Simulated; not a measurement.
Starting geometry of a relaxation: C2H9FSi2 (intended: SMILES C[Si](C)(F)[SiH3]), all coordinates scaled by 1.40.

```xyz
14

C      1.4256    -2.0799    -0.4181
Si     0.3852     0.0576     0.6662
C      1.1779     2.1754    -0.6429
F      1.0763     0.2168     2.9176
Si    -2.7317    -0.1303     0.5422
H      0.9685    -2.1833    -1.8989
H      0.9509    -3.3376     0.3595
H      2.9747    -1.9879    -0.3593
H      0.5562     3.4444     0.0012
H      0.7210     2.0691    -2.1235
H      2.7269     2.2700    -0.5842
H     -3.3247    -0.2688    -1.4240
H     -3.3558    -1.8006     1.5707
H     -3.5511     1.5552     1.3934
```
Charge 0, spin multiplicity 1.

The numbers are results of PBE/def2-TZVP, restricted, not measurements.

After 15 energy evaluations the energy has fallen by 470.9 kcal/mol and the intended bonds are there. Against the start, all the stretched bonds have shortened, among them C1–Si2 (2.61 → 1.88 Å), C1–H6 (1.55 → 1.10 Å), C1–H7 (1.55 → 1.10 Å), C1–H8 (1.55 → 1.10 Å), Si2–C3 (2.61 → 1.88 Å), Si2–F4 (2.36 → 1.64 Å), Si2–Si5 (3.13 → 2.36 Å), C3–H9 (1.55 → 1.10 Å). The end point (Cs): minimum.

Final geometry:
```xyz
14

C      1.0784    -1.5075    -0.2968
Si     0.2955     0.0393     0.4188
C      0.8985     1.5826    -0.4601
F      0.7667     0.1493     1.9811
Si    -2.0629    -0.0979     0.4199
H      0.7876    -1.6389    -1.3501
H      0.7673    -2.4054     0.2557
H      2.1762    -1.4400    -0.2524
H      0.4823     2.4915    -0.0030
H      0.6009     1.5682    -1.5196
H      1.9964     1.6476    -0.4155
H     -2.5691    -0.2018    -0.9885
H     -2.5384    -1.3047     1.1692
H     -2.6794     1.1178     1.0412
```

Bonds are judged by distance (1.2 times the sum of covalent radii, 1.32 for bridging hydrogen, 1.5 where pieces are held stiffly; atoms across a flat four-ring of two O, N, S or halogen bridges, and doubly bridged s-block atoms, are not joined).
